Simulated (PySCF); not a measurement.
C4H10OSi. Atoms are numbered in the order given.

```xyz
16

C     -1.5271     1.4755     0.4467
C     -1.0955     0.0346     0.3265
O     -1.0739    -0.3865    -1.0523
C      0.0788    -1.2328    -1.1416
Si     0.7294    -0.5153     0.4972
C      2.0023     0.8506     0.3367
H     -2.5216     1.6176    -0.0062
H     -1.5890     1.7756     1.5043
H     -0.8271     2.1522    -0.0670
H     -1.7873    -0.6113     0.9055
H      0.6309    -1.0425    -2.0771
H     -0.1942    -2.3058    -1.1193
H      1.1107    -1.4524     1.6025
H      2.0698     1.4415     1.2637
H      3.0011     0.4355     0.1292
H      1.7342     1.5292    -0.4871
```
Charge 0, spin multiplicity 1.

The structure is a stationary point at PBE0-D3(BJ)/def2-SVP. The structure was generated by enumeration; whether it is a known compound was not checked.

Level of theory: PBE/def2-TZVP run with PySCF.

ESP charges are fitted to the potential on shells at 1.4 to 2.0 van der Waals radii. Atomic charges (e):

```json
[
 {"atom": "C1", "Mulliken": "-0.33", "Löwdin": "-0.32", "IAO": "-0.43", "meta-Löwdin": "-0.35", "ESP fit": "-0.60"},
 {"atom": "C2", "Mulliken": "0.00", "Löwdin": "-0.42", "IAO": "-0.16", "meta-Löwdin": "-0.10", "ESP fit": "0.29"},
 {"atom": "O3", "Mulliken": "-0.23", "Löwdin": "0.17", "IAO": "-0.40", "meta-Löwdin": "-0.38", "ESP fit": "-0.30"},
 {"atom": "C4", "Mulliken": "-0.15", "Löwdin": "-0.41", "IAO": "-0.34", "meta-Löwdin": "-0.25", "ESP fit": "-0.25"},
 {"atom": "Si5", "Mulliken": "0.21", "Löwdin": "0.31", "IAO": "0.85", "meta-Löwdin": "0.69", "ESP fit": "0.48"},
 {"atom": "C6", "Mulliken": "-0.47", "Löwdin": "-0.45", "IAO": "-0.73", "meta-Löwdin": "-0.60", "ESP fit": "-0.71"},
 {"atom": "H7", "Mulliken": "0.12", "Löwdin": "0.13", "IAO": "0.15", "meta-Löwdin": "0.12", "ESP fit": "0.16"},
 {"atom": "H8", "Mulliken": "0.11", "Löwdin": "0.13", "IAO": "0.15", "meta-Löwdin": "0.12", "ESP fit": "0.14"},
 {"atom": "H9", "Mulliken": "0.11", "Löwdin": "0.12", "IAO": "0.14", "meta-Löwdin": "0.11", "ESP fit": "0.16"},
 {"atom": "H10", "Mulliken": "0.06", "Löwdin": "0.13", "IAO": "0.13", "meta-Löwdin": "0.10", "ESP fit": "0.00"},
 {"atom": "H11", "Mulliken": "0.10", "Löwdin": "0.12", "IAO": "0.14", "meta-Löwdin": "0.12", "ESP fit": "0.13"},
 {"atom": "H12", "Mulliken": "0.09", "Löwdin": "0.12", "IAO": "0.13", "meta-Löwdin": "0.11", "ESP fit": "0.08"},
 {"atom": "H13", "Mulliken": "-0.03", "Löwdin": "-0.03", "IAO": "-0.12", "meta-Löwdin": "-0.10", "ESP fit": "-0.14"},
 {"atom": "H14", "Mulliken": "0.14", "Löwdin": "0.13", "IAO": "0.16", "meta-Löwdin": "0.14", "ESP fit": "0.18"},
 {"atom": "H15", "Mulliken": "0.14", "Löwdin": "0.13", "IAO": "0.16", "meta-Löwdin": "0.14", "ESP fit": "0.19"},
 {"atom": "H16", "Mulliken": "0.14", "Löwdin": "0.13", "IAO": "0.16", "meta-Löwdin": "0.13", "ESP fit": "0.19"}
]
```

Computed Mayer and Wiberg (Löwdin basis) orders of the bonds:
```tsv
bond	Mayer	Wiberg
C1–C2	1.00	1.33
C2–O3	1.00	1.38
O3–C4	1.01	1.44
C2–Si5	0.97	0.99
C4–Si5	0.99	1.07
Si5–C6	1.00	1.22
C1–H7	0.96	0.89
C1–H8	0.96	0.89
C1–H9	0.96	0.90
C2–H10	0.91	0.83
C4–H11	0.94	0.90
C4–H12	0.93	0.89
Si5–H13	0.92	0.90
C6–H14	0.94	0.90
C6–H15	0.94	0.90
C6–H16	0.94	0.90
```
